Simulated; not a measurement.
Np0.625+, configuration [Kr] 4d10 4f14 5s2 5p(1/2: 2, 3/2: 3.375) 5d10 5f4 6s2 6p6 6d1 7s2 (fractional occupations, a model configuration). Method: Dirac Kohn-Sham, PBE, spin-unpolarised, spherical densities, finite nucleus; open shells fill j = l - 1/2 first; Fermi nuclear charge, rms radius 5.7436 fm; computed with a radial shooting solver on a logarithmic mesh with Libxc functionals.

Normalised radial functions P(r) = r R(r) (large component), r in bohr:

| r | 6s1/2 | 5f7/2 | 7s1/2 |
|---|---|---|---|
| 0.003085 | 0.1236 | 0.0000 | 0.0434 |
| 0.004248 | 0.1334 | 0.0000 | 0.0469 |
| 0.005804 | 0.1330 | 0.0000 | 0.0468 |
| 0.007993 | 0.1153 | 0.0000 | 0.0405 |
| 0.01101 | 0.0721 | 0.0002 | 0.0253 |
| 0.01504 | 0.0014 | 0.0005 | 0.0005 |
| 0.02071 | -0.0928 | 0.0016 | -0.0327 |
| 0.02852 | -0.1780 | 0.0048 | -0.0626 |
| 0.03896 | -0.1969 | 0.0132 | -0.0692 |
| 0.05365 | -0.0927 | 0.0347 | -0.0325 |
| 0.07389 | 0.1217 | 0.0826 | 0.0429 |
| 0.1009 | 0.2793 | 0.1704 | 0.0981 |
| 0.139 | 0.1574 | 0.3036 | 0.0547 |
| 0.1914 | -0.2242 | 0.4328 | -0.0796 |
| 0.2615 | -0.3826 | 0.4460 | -0.1332 |
| 0.3602 | 0.0432 | 0.2279 | 0.0199 |
| 0.492 | 0.5441 | -0.2015 | 0.1907 |
| 0.6776 | 0.2956 | -0.6716 | 0.0819 |
| 0.9331 | -0.5610 | -0.9145 | -0.2201 |
| 1.275 | -1.0174 | -0.8521 | -0.2783 |
| 1.756 | -0.7643 | -0.6035 | 0.0528 |
| 2.418 | -0.3053 | -0.3348 | 0.4648 |
| 3.303 | -0.0675 | -0.1505 | 0.6117 |
| 4.548 | -0.0068 | -0.0504 | 0.4550 |
| 6.264 | -0.0002 | -0.0114 | 0.2007 |
| 8.557 | 0.0000 | -0.0016 | 0.0509 |
| 11.78 | 0.0000 | -0.0001 | 0.0058 |

6s1/2: eigenvalue -56.250 eV, 5 radial nodes at r = 0.0151, 0.0623, 0.160, 0.352, 0.762 bohr, <r> = 1.42 bohr, 90 % of the charge inside 2.02 bohr. 5f7/2 (empty): eigenvalue -10.803 eV, 1 radial node at r = 0.431 bohr, <r> = 1.34 bohr, 90 % of the charge inside 2.15 bohr. 7s1/2: eigenvalue -8.056 eV, 6 radial nodes at r = 0.0151, 0.0623, 0.160, 0.350, 0.740, 1.69 bohr, <r> = 3.68 bohr, 90 % of the charge inside 5.31 bohr.

Timing: the calculation behind this took 0.28 s (wall time) on one thread (processor not recorded).
